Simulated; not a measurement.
Results of a calculation; reference values are marked as such.
Q: Coulomb parameter of the 6d shell of the rutherfordium ion Rf+ in the model configuration [Rn] 5f14 6d1.5 7s1.5, as a second difference U = [E(n + 0.5) + E(n - 0.5) - 2 E(n)] / (0.5)^2 with all orbitals relaxed. "Bare": the charge of the atom changes with n. "Screened": the 7s shell takes up the change at fixed total charge, which measures U(6d,6d) + U(7s,7s) - 2 U(6d,7s). Level of theory: scalar-relativistic Kohn-Sham, PBE, spin-unpolarised, spherical densities, finite nucleus; Fermi nuclear charge, rms radius 5.95 fm (estimated from 0.836 A^(1/3) + 0.57 fm) (a radial shooting solver on a logarithmic mesh with Libxc functionals). Estimate both.

A: U(bare) = 7.937 eV, U(screened by 7s) = 0.228 eV, against the Slater integral F0(6d,6d) = 9.952 eV with frozen orbitals.

Run times: 5 timed runs behind this took 0.33 to 0.36 s of wall time each (median 0.34 s), on one thread (processor not recorded).
